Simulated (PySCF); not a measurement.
IRb, singlet, at a GFN2-xTB geometry (such geometries of metal compounds can be far from the true shape) (core potentials on I, Rb).

The PySCF input:
```python
from pyscf import gto, scf, dft

mol = gto.Mole()
mol.atom = '''
    Rb   -0.00000000   -0.00000000   -1.91534858
    I     0.00000000    0.00000000    1.33713014
'''
mol.basis = 'def2-sv(p)'
mol.ecp = {'I': 'def2-sv(p)', 'Rb': 'def2-sv(p)'}
mol.verbose = 4
mol.build()

mf = dft.RKS(mol)
mf.xc = 'blyp'
mf.kernel()
```

Problem. Estimate the HOMO-LUMO gap that PySCF with BLYP/def2-SV(P) returns for this input.

Solution. 2.00 eV

Problem. Give the number of basis functions at the level BLYP/def2-SV(P).

Solution. 50

Problem. Estimate the Mulliken (on the basis functions themselves) charges in atom order that BLYP/def2-SV(P) returns for this input.

Solution. Rb1 0.57, I2 -0.57

Problem. Give the HOMO energy at the level BLYP/def2-SV(P).

Solution. -4.08 eV
